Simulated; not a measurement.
Results of a calculation; reference values are marked as such.
Species: Es+. Configuration: [Rn] 5f11 7s1. Code: a radial shooting solver on a logarithmic mesh with Libxc functionals. Model: scalar-relativistic Kohn-Sham, PBEsol, spin-polarised, spherical densities, finite nucleus; open shells are filled with parallel spins first (spin-orbit coupling, left out, can overturn this in heavy ions); Fermi nuclear charge, rms radius 5.85 fm (estimated from 0.836 A^(1/3) + 0.57 fm).

Unscreened Slater integrals over Kohn-Sham orbitals (cm^-1). They are taken over the spin-up orbitals.

integral,value
"F0(7s,7s)",56749
"F0(7s,5f)",71759
"G3(7s,5f)",4069.1
"F0(7s,6p)",69479
"G1(7s,6p)",7418.0
"F0(7s,6s)",71185
"G0(7s,6s)",2649.4
"F0(5f,5f)",175830
"F2(5f,5f)",85866
"F4(5f,5f)",55689
"F6(5f,5f)",40768
"F0(5f,6p)",137850
"F2(5f,6p)",59670
"G2(5f,6p)",39204
"G4(5f,6p)",28690
"F0(5f,6s)",162060
"G3(5f,6s)",50111
"F0(6p,6p)",121630
"F2(6p,6p)",66115
"F0(6p,6s)",134540
"G1(6p,6s)",81345
"F0(6s,6s)",154710

Derived for the open shells (J is the average intra-shell exchange parameter used in DFT+U). 5f: F4/F2 = 0.649, F6/F2 = 0.475, J = (286 F2 + 195 F4 + 250 F6)/6435 = 7088 cm^-1.

Timing: the calculation behind this took 0.47 s of wall time on one thread of Arm Neoverse N1. The host was shared, so the time is rough.
